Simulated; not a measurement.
A set of 12 reactions (hydrogenolysis), with CCSD(T)/CBS values in kJ/mol:

```
                                                reaction     ΔE
           `OC[Si]1(Cl)CS1` + H₂ → `Cl[SiH]1CS1` + CH₃OH  -20.0
     `O[CH2][Ga]([F])[Cl]` + H₂ → `[F][GaH][Cl]` + CH₃OH  -37.5
                  `OCCC[SiH3]` + H₂ → `CC[SiH3]` + CH₃OH  -46.0
`O[SiH](O)[SiH](Cl)Cl` + H₂ → `O[SiH2][SiH](Cl)Cl` + H₂O   88.2
        `OB[SiH](F)[AlH2]` + H₂ → `F[SiH2][AlH2]` + `BO`  -39.6
                           `BCCCCl` + H₂ → `CCCCl` + BH₃  -13.6
       `[SiH3][SiH2][InH2]` + H₂ → `[SiH3][InH2]` + SiH₄   -6.9
       `C[CH2][GeH2][SiH3]` + H₂ → `C[CH2][GeH3]` + SiH₄   -2.3
                           `CNBCBr` + H₂ → `CBr` + `BNC`  -14.9
                       `N=CC(N)BF` + H₂ → `NCBF` + `C=N`  -34.8
      `[CH3][In]([OH])[OH]` + H₂ → `[OH][InH][OH]` + CH₄  -34.8
         `CSS[SiH2][SiH3]` + H₂ → `[SiH3][SiH3]` + `CSS`   42.1
```

Gas-phase electronic energies from the program, PBE0-D4/def2-TZVP geometries. CBS: MP2 limit from def2 TZ/QZ plus the TZ coupled-cluster correction, frozen cores. This one scheme is used for every species. Functionals use def2-TZVPP. B3LYP here is the variant with VWN-RPA as its local correlation; programs differ in this. def2 core potentials past Kr. For Br, Ga, Ge, In outer-core shells are correlated without core-valence functions, which leaves a few kJ/mol of doubt a bond. Scalar relativity is left out up to krypton. One conformer a species, not always the lowest.

Problem. Give the mean, mean absolute and largest difference (level minus CCSD(T)/CBS, kJ/mol) for: r2SCAN-D4, PBE0-D4, ωB97X-V, ωB97M-V, B2PLYP, PBE, r2SCAN, PBE0, B3LYP, HF/def2-TZVPP, MP2/def2-TZVPP, CCSD(T)/def2-TZVPP, MP2/def2-QZVPP, CCSD/CBS(def2). (Estimate.)

Solution. The program gave:
| level | mean | mean absolute | largest |
| --- | --- | --- | --- |
| r2SCAN-D4 | 3.3 | 4.5 | 8.4 |
| PBE0-D4 | 0.8 | 3.8 | -8.1 |
| ωB97X-V | -3.4 | 3.7 | -9.1 |
| ωB97M-V | -2.0 | 3.5 | -7.6 |
| B2PLYP | -7.2 | 7.5 | -11.9 |
| PBE | -0.7 | 5.5 | 10.3 |
| r2SCAN | 1.3 | 3.9 | -7.8 |
| PBE0 | -5.3 | 5.9 | -12.1 |
| B3LYP | -12.2 | 12.2 | -22.3 |
| HF/def2-TZVPP | -29.4 | 29.4 | -36.2 |
| MP2/def2-TZVPP | 2.7 | 3.6 | 6.4 |
| CCSD(T)/def2-TZVPP | -2.5 | 2.5 | -6.8 |
| MP2/def2-QZVPP | 4.0 | 4.4 | 9.5 |
| CCSD/CBS(def2) | -5.5 | 5.5 | -7.6 |

The largest T1 diagnostic in the set is 0.017, for `[OH][InH][OH]` (customary mark 0.02).

CCSD(T)/CBS is a level of theory with its own doubt, and the functionals carry their triple-zeta basis error, so these figures describe this set and don't rank the functionals.

Wall times of runs on species here (2 to 15 atoms): PBE0-D4/def2-TZVPP single point (34 runs), 0.05 to 31 s each on 2 to 4 threads, plus one NVIDIA H100 GPU for 2 of the runs; wB97X-V/def2-TZVPP single point (34 runs), 0.15 to 57 s each on 2 to 4 threads, plus one NVIDIA H100 GPU for 2 of the runs; PBE0-D4/def2-TZVP relaxation (34 runs), 0.15 s to 4.9 min each on 2 to 4 threads, plus one NVIDIA H100 GPU for 2 of the runs; PBE0-D4/def2-TZVP vibrational analysis (26 runs), 0.15 s to 4.5 min each on 2 to 4 threads. They ran on various AMD EPYC, Arm Neoverse and Intel Xeon processors (where recorded). Some hosts and some GPUs were shared, and the program was a development build.
